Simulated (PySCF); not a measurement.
A species of formula C6H10OSi2 has this rotational fingerprint, computed with PBE0/pcSseg-1 in PySCF (dipole) on a GFN2-xTB geometry, gas phase:

- Rotational constants: A = 2700, B = 653.9, C = 599.8 MHz
- Dipole components: |μa| = 0.76 D, |μb| = 0.76 D, |μc| = 0.68 D
- Inertial defect: -117.47 u·Å²
- κ: -0.95

**Question.** Which candidate fits, each taken in the one conformer that was computed?
A. `[SiH3:1]/[CH:2]=[CH:3]\[SiH2:4][c:5]1[cH:6][cH:7][cH:8][o:9]1` with C2–C3–Si4–C5 171°, C3–Si4–C5–C6 39°
B. `[CH2:1]=[CH:2][CH2:3][C:4]1=[CH:5][C:6](=[O:7])[SiH2:8][SiH2:9]1` with C1–C2–C3–C4 -116°, C2–C3–C4–C5 -101°
C. `[SiH3:1][O:2][C:3]1=[CH:4][C@@:5]2([SiH3:6])[CH:7]=[CH:8][C@@H:9]12` with Si1–O2–C3–C4 -176°
D. `[CH:1]#[C:2][C@@H:3]1[C:4](=[O:5])[SiH2:6][C@@H:7]1[SiH2:8][CH3:9]` with Si6–C7–Si8–C9 -47°, C2–C3–C4–O5 34°, C3–C4–Si6–C7 12°, C4–Si6–C7–Si8 107°, C2–C3–C7–Si6 139°
E. `[CH2:1]=[CH:2][SiH2:3][C:4]1=[CH:5][C:6](=[O:7])[SiH2:8][CH2:9]1` with C1–C2–Si3–C4 14°, C2–Si3–C4–C5 -102°
F. `[O:1]=[C:2]1[CH:3]=[C:4](/[C:5]([SiH3:6])=[CH:7]\[SiH3:8])[CH2:9]1` with C3–C4–C5–Si6 -145°

**Answer.** C. It is [SiH3]OC1=C[C@@]2([SiH3])C=C[C@@H]12, a near-prolate asymmetric top, point group C1. The candidates at the same level (rigid rotor, commonest isotopes):

```csv
SMILES,A (MHz),B (MHz),C (MHz),μa (D),μb (D),μc (D),Δ (u·Å²),point group,rotor
O=C1C=C(/C([SiH3])=C\[SiH3])C1,1243,880.7,535.8,3.82,0.97,0.04,-37.10,C1,asymmetric top
C=CCC1=CC(=O)[SiH2][SiH2]1,2097,722.9,582.4,2.90,1.71,0.47,-72.40,C1,asymmetric top
[SiH3]OC1=C[C@@]2([SiH3])C=C[C@@H]12,2700,653.9,599.8,0.76,0.76,0.68,-117.47,C1,near-prolate asymmetric top
C=C[SiH2]C1=CC(=O)[SiH2]C1,2074,649.4,614.3,2.84,2.33,0.49,-199.22,C1,near-prolate asymmetric top
C#C[C@@H]1C(=O)[SiH2][C@@H]1[SiH2]C,1330,1159,811.1,1.02,1.61,1.26,-193.11,C1,asymmetric top
[SiH3]/C=C\[SiH2]c1ccco1,4291,450.5,420.1,0.56,1.10,0.12,-36.61,C1,near-prolate asymmetric top
```

`O=C1C=C(/C([SiH3])=C\[SiH3])C1` has A 54 % too low; `[SiH3]/C=C\[SiH2]c1ccco1` has A 59 % too high; `C#C[C@@H]1C(=O)[SiH2][C@@H]1[SiH2]C` has B 77 % too high; `C=C[SiH2]C1=CC(=O)[SiH2]C1` has A 23 % too low; `C=CCC1=CC(=O)[SiH2][SiH2]1` has A 22 % too low. No structure here is proved a minimum.

Cost: 6 timed runs behind this (PBE0/pcSseg-1 NMR shielding; inputs of 19 atoms) needed 36 s to 3.2 min of wall time each (median 59 s), on one thread of various Arm Neoverse and Intel Xeon processors (where recorded). Some hosts were shared with other jobs, which can slow a run.
